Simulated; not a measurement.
The thulium ion Tm3+, 66 electrons, occupied as [Xe] 4f12. All-electron calculation, Dirac Kohn-Sham, PBEsol, spin-unpolarised, spherical densities, finite nucleus; open shells fill j = l - 1/2 first; Fermi nuclear charge, rms radius 5.2256 fm. Program: a radial shooting solver on a logarithmic mesh with Libxc functionals.

Normalised radial functions P(r) = r R(r) (large component), r in bohr:

r	5s1/2	5p1/2	4f5/2
0.001132	0.0573	0.0048	0.0000
0.001744	0.0794	0.0080	0.0000
0.002708	0.1074	0.0136	0.0000
0.004171	0.1381	0.0237	0.0000
0.006477	0.1647	0.0424	0.0000
0.009977	0.1694	0.0743	0.0001
0.01549	0.1239	0.1262	0.0003
0.02386	0.0036	0.1920	0.0013
0.03705	-0.1753	0.2390	0.0058
0.05707	-0.2702	0.1812	0.0234
0.08861	-0.0700	-0.0611	0.0846
0.1365	0.3236	-0.3257	0.2493
0.2119	0.2403	-0.1606	0.5847
0.3264	-0.4380	0.4015	0.9909
0.5069	-0.3414	0.3323	1.1701
0.7807	0.7093	-0.5535	0.9530
1.212	1.0376	-0.9975	0.5553
1.867	0.4745	-0.5944	0.2342
2.899	0.0713	-0.1356	0.0602
4.466	0.0026	-0.0093	0.0073
6.934	0.0000	-0.0001	0.0002

5s1/2: eigenvalue -83.745 eV, 4 radial nodes at r = 0.0241, 0.0958, 0.250, 0.590 bohr, <r> = 1.21 bohr, 90 % of the charge inside 1.74 bohr. 5p1/2: eigenvalue -60.719 eV, 3 radial nodes at r = 0.0812, 0.241, 0.607 bohr, <r> = 1.34 bohr, 90 % of the charge inside 1.96 bohr. 4f5/2: eigenvalue -36.384 eV, 0 radial nodes, <r> = 0.742 bohr, 90 % of the charge inside 1.27 bohr.

Time and hardware: the run behind this needed 0.18 s (wall time) on one thread (processor not recorded).
